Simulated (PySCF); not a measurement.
Compound: C5H10ClSi (doublet state).
Z-matrix (Å and degrees, GFN2-xTB geometry), rows numbered from 1:
```
C 
C   1  1.4776
C   2  1.4952  1  124.87
C   3  1.5445  2   98.39  1  -178.11
C   4  1.5007  3  114.01  2   116.71
Cl  5  1.8022  4  111.69  3    67.13
Si  2  1.8524  1  139.32  3  -178.94
H   1  1.0927  2  110.83  3   -49.31
H   1  1.0948  2  110.63  3    68.59
H   1  1.0873  2  111.27  3  -171.02
H   3  1.0946  2  113.37  1   -58.63
H   3  1.0943  2  112.90  1    62.30
H   4  1.0897  3  111.99  2  -118.90
H   5  1.0894  4  111.74  3   -51.07
H   5  1.0897  4  111.77  3  -174.41
H   7  1.4673  2  119.82  1    67.78
H   7  1.4662  2  119.96  1   -71.90
```

The hyperfine couplings belong to this conformer and change with its torsions.

Identity: `C[C]1C[C@H](CCl)[SiH2]1` [radical].

The calculation used UKS B3LYP, pcH-1 on C Cl H Si, non-relativistic, mean-field spin-orbit, GIAO in PySCF. One conformer (not necessarily the lowest) at the GFN2-xTB geometry, without solvent, vibrations or thermal averaging. A GFN2-xTB geometry isn't a minimum of the functional, and hyperfine couplings can be far from their values at a DFT geometry. Stability of the SCF solution: not tested.

(1) The isotropic 13C couplings are +84.8, -30.7, -28.7, -2.5, +1.1 MHz. Assign them to C1; C2; C3; C4; C5.

## Answers

(1) 
```tsv
site	a_iso (MHz)	ρ(0) (bohr⁻³)	position	distance from C2 (Å)	spin population	largest |T| (MHz)
C1	-28.7	-0.0255	1 bond from C2	1.48	-0.07	2.4
C2	+84.8	+0.0755	largest spin population	0.00	+0.94	144.0
C3	-30.7	-0.0273	1 bond from C2	1.50	-0.09	2.3
C4	+1.1	+0.0010	2 bonds from C2	2.30	+0.01	2.3
C5	-2.5	-0.0022	3 bonds from C2	3.39	0.00	0.9
```

ρ(0) is the spin density at the nucleus and T the dipolar tensor; a_iso includes a spin–orbit part; entries for several nuclei are means. The Mulliken spin populations are largest on C2 (+0.94), C3 (-0.09) and C1 (-0.07). C2 is the only atom above +0.15. The positive populations add up to 1.19 and the negative ones to -0.19, together 2S = 1. The angles at C2 add up to 360.0°, so it is planar.

Means are taken over nuclei equivalent by connectivity, which assumes that they swap fast. The three 1H nuclei of mean +68.9 MHz run from 6.1 to 119.8 MHz in the frozen geometry.

The PySCF run behind this (17 atoms in its input) needed 86 s of wall time on one thread of Arm Neoverse V2, with a peak memory of 0.96 GiB. The host was shared with other jobs, which can slow a run.
